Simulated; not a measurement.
Values are calculated unless marked as measured or tabulated.
I XVI, configuration [Kr] 4d1 4f1 (not the ground configuration). Code: a radial shooting solver on a logarithmic mesh with Libxc functionals. Model: scalar-relativistic Kohn-Sham, Wu-Cohen GGA, spin-unpolarised, spherical densities, point nucleus.

Unscreened Slater integrals over Kohn-Sham orbitals (cm^-1). Empty in this configuration: 5s.

integral    value
F0(4f,4f)  244280
F2(4f,4f)  128010
F4(4f,4f)   83217
F6(4f,4f)   60788
F0(4f,4d)  249130
F2(4f,4d)  127570
F4(4f,4d)   83871
G1(4f,4d)  147230
G3(4f,4d)   96538
G5(4f,4d)   69538
F0(4f,4p)  255950
F2(4f,4p)  132730
G2(4f,4p)  117670
G4(4f,4p)   82857
F0(4f,4s)  260910
G3(4f,4s)   98848
F0(4f,5s)  175910
G3(4f,5s)   25841
F0(4d,4d)  256880
F2(4d,4d)  132470
F4(4d,4d)   89739
F0(4d,4p)  263770
F2(4d,4p)  136920
G1(4d,4p)  173400
G3(4d,4p)  109720
F0(4d,4s)  268820
G2(4d,4s)  135400
F0(4d,5s)  178330
G2(4d,5s)   22223
F0(4p,4p)  271670
F2(4p,4p)  143500
F0(4p,4s)  277190
G1(4p,4s)  189400
F0(4p,5s)  180420
G1(4p,5s)   17823
F0(4s,4s)  283210
F0(4s,5s)  181890
G0(4s,5s)   12849
F0(5s,5s)  150390

Derived for the open shells (J is the average intra-shell exchange parameter used in DFT+U). 4d: Racah B = F2/49 - 5 F4/441 = 1686 cm^-1, C = 35 F4/441 = 7122 cm^-1, C/B = 4.22, F4/F2 = 0.677, J = (F2 + F4)/14 = 15870 cm^-1. 4f: F4/F2 = 0.650, F6/F2 = 0.475, J = (286 F2 + 195 F4 + 250 F6)/6435 = 10570 cm^-1.

Timing: the calculation behind this took 0.08 s (wall time) on one thread (processor not recorded).
